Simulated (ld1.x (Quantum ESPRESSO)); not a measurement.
uranium (U): one change to a TM potential, before and after

| Property | Result |
| --- | --- |
| Element | uranium (U) |
| Generator | ld1.x (Quantum ESPRESSO) 7.5 |
| Type | norm-conserving Troullier–Martins (Kleinman–Bylander form) |
| Functional | PBE |
| Relativity | fully relativistic |
| Frozen core | [Xe] 4f14 5d10 6s2 |
| Valence charge | 12 |
| Reference configuration | 5f3 6p6 6d1 7s2 7p0 |
| Partial waves | 6p (bound): rc 1.65 bohr; 6d (bound): rc 2.80 bohr; 5f (bound): rc 1.85 bohr; 7s (bound): rc 3.80 bohr |
| Local potential | the s channel |
| Core correction | a·sin(br)/r model core, default radius (core density twice the valence density) |

Open shells are filled in proportion to 2j + 1 (rel_dist='average').

Change: core correction none.

Cutoffs: the cutoffs (Ry, on a coarse ladder) from which the occupation-weighted sum of valence levels, in a spherical-Bessel basis at the reference potential, stays within 10 and 1 mRy of its value at 400 Ry; they do not see the model core or the augmentation charge, which bear on the density cutoff. Errors are all-electron minus pseudo energies relative to the spin-unpolarised reference configuration.

**Question.** Predict the effect on cutoff, ghosts and configuration errors.

**Answer.** The potential gets neither clearly harder nor softer (80 Ry and 100 Ry → 80 Ry and 100 Ry); of the 7 tests that both files solve, the error grows in 0 and shrinks in 5 by more than 15 % and 0.3 meV (median size 222.7 → 115.3 meV); neither file shows a bound ghost. The default core radius of the base comes out at 1.21 bohr.

```csv
quantity,base,changed
"cutoff, loose",80 Ry,80 Ry
"cutoff, tight",100 Ry,100 Ry
bound ghosts,none,none
"error for 5f3 6p6 6d1 7s1 7p0, meV [ΔE 6.72 eV]",-3.9,-2.2
"error for 5f3 6p6 6d1 7s0 7p0, meV [ΔE 18.76 eV]",-30,-14
"error for 5f3 6p6 6d0 7s0 7p0, meV [ΔE 36.88 eV]",-47,+8.3
"error for 5f3 6p6 6d0 7s2 7p1, meV [ΔE 1.52 eV]",-381,-377
"error for 5f2 6p6 6d2 7s1 7p0, meV [ΔE 9.12 eV]",-223,-115
"error for 5f4 6p6 6d0 7s1 7p0, meV [ΔE 6.27 eV]",-338,-259
"error for 5f4 6p6 6d1 7s0 7p0, meV [ΔE 8.14 eV]",-455,-387
s: phases at 4.09 bohr within 0.05 rad from the reference energy up to (Ry; the scan ends near 5),1.0,1.0
p1/2: phases at 4.09 bohr within 0.05 rad from the reference energy up to (Ry; the scan ends near 5),-0.6,-0.6
p3/2: phases at 4.09 bohr within 0.05 rad from the reference energy up to (Ry; the scan ends near 5),-0.3,-0.3
d3/2: phases at 4.09 bohr within 0.05 rad from the reference energy up to (Ry; the scan ends near 5),0.8,0.8
d5/2: phases at 4.09 bohr within 0.05 rad from the reference energy up to (Ry; the scan ends near 5),0.9,0.9
f5/2: phases at 4.09 bohr within 0.05 rad from the reference energy up to (Ry; the scan ends near 5),0.3,0.3
f7/2: phases at 4.09 bohr within 0.05 rad from the reference energy up to (Ry; the scan ends near 5),0.3,0.3
```

Run times: of two timed runs behind this, the shorter took 3.7 s of wall time and the longer 4.4 s, on one thread (processor not recorded).
